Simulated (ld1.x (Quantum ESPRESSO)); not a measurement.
# LDA (PZ) RRKJ dataset for W (Z = 74), scalar-relativistic all-electron reference.

W (Z = 74), norm-conserving RRKJ (Kleinman–Bylander form), made with ld1.x (Quantum ESPRESSO) 7.5 (LDA (PZ), scalar-relativistic). Core [Xe] 4f14, reference 5d4 6s1 6p0 (charge +1). Waves: 6s (bound): rc 2.05 bohr; 6p (bound, empty): rc 3.05 bohr; 5d (bound): rc 1.80 bohr. Local part: all-electron potential smoothed inside 1.45 bohr (lloc = -1). Core correction: a·sin(br)/r model core inside 1.15 bohr.

(1) Is a potential produced?

Answers

(1) No. ld1.x (Quantum ESPRESSO) 7.5 stopped with "compute_chi: n is too large": the Bessel-function wave could not be built (negative determinant in compute_phi), and the routine for χ then failed on it.

The run behind this lasted 0.13 s of wall time on one thread (processor not recorded).
